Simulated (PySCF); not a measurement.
## Telling isomers of C$_{6}$H$_{9}$ClO$_{2}$ apart by NMR

- NMR shieldings at PBE0/pcSseg-1/GIAO
- PBE0-D3(BJ)/def2-SVP structure
- code: PySCF 2.14.0 with density-fitted response routines
- one conformer, fast rotation and ring inversion assumed for equivalent nuclei, non-relativistic, no solvent

δ = σ(ref) − σ, references computed at the same level: ¹H (31.27 ppm) and ¹³C (184.41 ppm) against TMS. Where no couplings were computed, multiplicities follow the n + 1 count of equivalent neighbours, and m marks all less simple cases (inequivalent or close neighbours, rings, F or P nearby). Shifts are as computed. Against solution values, carbons near 30 ppm lie about +2 ppm off and those near 130 ppm about +5 ppm; carbons on Cl a further +5 ppm (rms about the fit 1.9 ppm; single classes can miss by 10 ppm). Of 1328 compounds with measured shifts, 309 miss one by over three times the rms of a fit or turn the order of signals round; such compounds aren't used in these exercises. Signals without a measured value on file couldn't be tested in this way; 1H shifts scatter by 0.2 ppm about their fit, and single ones miss by 0.5 ppm. Carbons bonded to Cl come out too deshielded.

(1) Tabulate the signals of `CC/C(=C/C(=O)Cl)OC`, `C=C(CCl)OC(=O)CC` and their relative energies.

(2) What is the quickest way to tell CC/C(=C/C(=O)Cl)OC from C=C(CCl)OC(=O)CC?

## Answers

(1) 
```tsv
SMILES	carbon types	δC	δH	E rel. (kcal/mol)
CC/C(=C/C(=O)Cl)OC	2×C 1×CH 1×CH2 2×CH3	178.6, 165.2, 103.1, 53.3, 24.8, 10.4	4.89 (s, 1H), 3.68 (s, 3H), 2.07 (q, 2H), 1.09 (t, 3H)	7.3
C=C(CCl)OC(=O)CC	2×C 3×CH2 1×CH3	176.8, 157.8, 109.1, 52.1, 30.0, 9.3	6.72 (br s, 1H), 5.10 (br s, 1H), 3.76 (s, 2H), 2.37 (q, 2H), 1.10 (t, 3H)	0.0
```

Energies are electronic energies at PBE0/pcSseg-1 on these geometries, without zero-point or thermal terms, each for the one conformer computed, which needn't be the lowest.

(2) Both give the same number of carbon signals, but DEPT or the intensities differ. The first has a β carbon of an enol-ether or enamine type C=C (CH) at 103.1 ppm, the second a β carbon of an enol-ether or enamine type C=C (CH2) at 109.1 ppm. Their most deshielded carbons lie at 178.6 and 176.8 ppm. In the proton spectra the most deshielded non-exchanging signals are 4.89 (s, 1H) and 6.72 (br s, 1H).

Time and hardware: of two timed runs behind this (PBE0/pcSseg-1 NMR shielding; inputs of 18 atoms), the shorter took 34 s of wall time and the longer 38 s, on one thread of Arm Neoverse V2 (where recorded). Some hosts were shared with other jobs, which can slow a run.
